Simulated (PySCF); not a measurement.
**Pr(CN)3 at several levels of theory**

Computed with PySCF 2.14.0 (density fitting, no spin-orbit coupling) at the geometry relaxed with PBE0:

```xyz
7
Pr(CN)3 (singlet in the valence; each metal's 4f electrons, 2 of them, lie in its core potential, out of spins and levels)
Pr    0.0000    0.0000    0.0000
C     2.4430    0.0000    0.0000
N     3.6100    0.0000    0.0000
C    -1.2215    2.1157    0.0000
N    -1.8050    3.1264    0.0000
C    -1.2215   -2.1157    0.0000
N    -1.8050   -3.1264    0.0000
```

| level | basis | state | HOMO (eV) | gap (eV) | charge on Pr1 (e) | population of f-type functions on Pr1 (polarisation alone where 4f lies in the core) | dipole about the centre of mass (D) | largest force component (eV/Å) |
| --- | --- | --- | --- | --- | --- | --- | --- | --- |
| PBE0 | Pr lcecp-1-SVP with ECP48, C def2-SVP, N def2-SVP | singlet | -9.62 | 5.94 | 1.47 | 0.05 | 0.00 | 0.00 |
| B3LYP | the same | singlet | -9.31 | 5.33 | 1.38 | 0.05 | 0.00 | 0.21 |
| TPSSh | the same | singlet | -8.74 | 4.83 | 1.48 | 0.04 | 0.00 | 0.68 |

In the lcecp rows the 4f levels are missing from HOMO and gap, and the state counts the valence alone.

Charges are Mulliken's, which hang on the basis. The relaxation used the grid (50, 194), these runs (75, 302) or, all-electron (x2c bases, spin-free X2C Hamiltonian), (99, 590).

Question: What does PBE0 with Pr lcecp-1-TZVP with ECP48, C def2-TZVP, N def2-TZVP give here?

Answer: state singlet, HOMO (eV) -9.73, gap (eV) 5.97, charge on Pr1 (e) 1.87, population of f-type functions on Pr1 (polarisation alone where 4f lies in the core) 0.05, dipole about the centre of mass (D) 0.00, largest force component (eV/Å) 0.93. Time: 16 s on 2 threads of Intel(R) Xeon(R) 6975P-C (Granite Rapids), with other jobs on the host, from free ions and atoms.

A frequency check found unstable modes (1, the lowest at -32 cm⁻¹), so the relaxed geometry is a saddle point, or these are noise. An lcecp potential fixes the number of 4f electrons, so in runs with it no electron can move into or out of that shell.
